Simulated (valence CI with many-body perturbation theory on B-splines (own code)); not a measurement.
## Bh⁹²⁺: electric-dipole lines

Method: relativistic CI+MBPT: five valence electrons over a frozen Dirac-Fock core [Ne], radial functions for each j: 9 s, 9 p, 8 d, 6 f, 3 g, 1 h, with the one-electron correlation potential Σ1 (screened to all orders), the two-electron term Σ2, the three-electron term Σ3, Breit, model QED; selected single and double excitations, second order for the rest (own B-spline code, finite nucleus).

No measured spectrum was set against this ion. As an estimate, large intervals hold to a few tenths of a per cent, small ones and those within an open d or f shell to about a per cent. Among the levels kept, up to 620 cm⁻¹ of a level comes from second order outside the variational space, and about a tenth of that is noise between levels of different J, which matters for small intervals.

Lines 201 to 224 of 224 in falling wavelength, among levels below 3635.9 eV, chosen from the strongest by gf and those to the six lowest levels. Wavelengths and rates use the calculated energies. Electric multipoles are in the length gauge, E1 and E2 with the static RPA response of the core. Weak lines are less certain than strong ones. Lines between different terms over intervals too small for the method are left out, as are lines whose strength nearly cancels. The highest levels of a list are the least certain.

Levels are named by their leading jj configuration (3d3/2^4 stands for four electrons in 3d with j = 3/2), which in mixed levels can hold well under half, so a name can repeat and another be missing. Letters in brackets count levels of one name in rising energy.

| λ vac (Å) | Upper | Lower | A (s⁻¹) | S (a.u.) with core polarisation | S without |
| --- | --- | --- | --- | --- | --- |
| 4.525 | (3s^2 3p1/2 3d3/2 3d5/2) J=7/2 [b] | (3s^2 3p1/2^2 3d5/2) J=5/2 | 1.66e+14 | 6.08e-02 | 6.15e-02 |
| 4.519 | (3s^2 3p1/2 3p3/2 3d3/2) J=1/2 [c] | (3s^2 3p1/2^2 3p3/2) J=3/2 | 1.63e+14 | 1.48e-02 | 1.50e-02 |
| 4.510 | (3s^2 3p1/2 3d3/2^2) J=1/2 | (3s^2 3p1/2^2 3d3/2) J=3/2 | 1.57e+14 | 1.42e-02 | 1.44e-02 |
| 4.505 | (3s^2 3p1/2 3p3/2 3d3/2) J=3/2 [c] | (3s^2 3p1/2^2 3p3/2) J=3/2 | 2.45e+14 | 4.43e-02 | 4.48e-02 |
| 4.504 | (3s^2 3p1/2 3d3/2 3d5/2) J=3/2 [b] | (3s^2 3p1/2^2 3d5/2) J=5/2 | 1.91e+14 | 3.44e-02 | 3.47e-02 |
| 4.493 | (3s^2 3p1/2 3d3/2^2) J=3/2 | (3s^2 3p1/2^2 3d3/2) J=3/2 | 2.40e+14 | 4.30e-02 | 4.35e-02 |
| 4.042 | (3s 3p1/2^2 3p3/2 3d5/2) J=5/2 | (3s^2 3p1/2^2 3d3/2) J=3/2 | 1.12e+08 | 2.19e-08 | 2.20e-08 |
| 4.017 | (3s 3p1/2^2 3p3/2 3d5/2) J=3/2 [a] | (3s^2 3p1/2^2 3d3/2) J=3/2 | 4.46e+11 | 5.70e-05 | 5.76e-05 |
| 3.986 | (3s^2 3p1/2 3d3/2 3d5/2) J=5/2 [a] | (3s^2 3p1/2^2 3d3/2) J=3/2 | 4.32e+07 | 8.11e-09 | 8.16e-09 |
| 3.986 | (3s^2 3p1/2 3p3/2 3d5/2) J=3/2 [a] | (3s^2 3p1/2^2 3p3/2) J=3/2 | 2.53e+11 | 3.16e-05 | 3.20e-05 |
| 3.979 | (3s^2 3p1/2 3p3/2 3d5/2) J=5/2 [a] | (3s^2 3p1/2^2 3p3/2) J=3/2 | 4.84e+10 | 9.02e-06 | 9.13e-06 |
| 3.973 | (3s 3p1/2^2 3p3/2 3d5/2) J=1/2 | (3s^2 3p1/2^2 3d3/2) J=3/2 | 6.49e+10 | 4.02e-06 | 4.05e-06 |
| 3.969 | (3s 3p1/2^2 3p3/2 3d5/2) J=3/2 [b] | (3s^2 3p1/2^2 3d3/2) J=3/2 | 4.23e+10 | 5.22e-06 | 5.28e-06 |
| 3.966 | (3s^2 3p1/2 3d3/2 3d5/2) J=5/2 [b] | (3s^2 3p1/2^2 3d3/2) J=3/2 | 3.39e+09 | 6.26e-07 | 6.35e-07 |
| 3.964 | (3s^2 3p1/2 3d3/2 3d5/2) J=3/2 [a] | (3s^2 3p1/2^2 3d3/2) J=3/2 | 1.35e+11 | 1.67e-05 | 1.68e-05 |
| 3.955 | (3s^2 3p1/2 3d3/2 3d5/2) J=1/2 | (3s^2 3p1/2^2 3d3/2) J=3/2 | 1.33e+10 | 8.09e-07 | 8.16e-07 |
| 3.949 | (3s^2 3p1/2 3p3/2 3d5/2) J=5/2 [b] | (3s^2 3p1/2^2 3p3/2) J=3/2 | 1.86e+10 | 3.39e-06 | 3.42e-06 |
| 3.922 | (3s^2 3p1/2 3p3/2 3d5/2) J=3/2 [b] | (3s^2 3p1/2^2 3p3/2) J=3/2 | 1.75e+11 | 2.09e-05 | 2.11e-05 |
| 3.918 | (3s^2 3p1/2 3p3/2 3d5/2) J=1/2 | (3s^2 3p1/2^2 3p3/2) J=3/2 | 4.36e+11 | 2.59e-05 | 2.61e-05 |
| 3.870 | (3s^2 3p1/2 3d3/2 3d5/2) J=5/2 [c] | (3s^2 3p1/2^2 3d3/2) J=3/2 | 1.02e+10 | 1.75e-06 | 1.77e-06 |
| 3.853 | (3s^2 3p1/2 3d3/2 3d5/2) J=3/2 [b] | (3s^2 3p1/2^2 3d3/2) J=3/2 | 5.78e+10 | 6.52e-06 | 6.59e-06 |
| 3.695 | (3s 3p1/2^2 3d3/2^2) J=3/2 | (3s^2 3p1/2^2 3p3/2) J=3/2 | 2.25e+05 | 2.24e-11 | 3.54e-11 |
| 3.676 | (3s 3p1/2^2 3d3/2^2) J=5/2 | (3s^2 3p1/2^2 3p3/2) J=3/2 | 8.24e+10 | 1.21e-05 | 1.23e-05 |
| 3.637 | (3s 3p1/2^2 3d3/2^2) J=1/2 | (3s^2 3p1/2^2 3p3/2) J=3/2 | 2.55e+08 | 1.21e-08 | 1.30e-08 |

The run behind this needed 2.8 min of wall time on one thread of Arm Neoverse V1. The host was shared with other jobs.
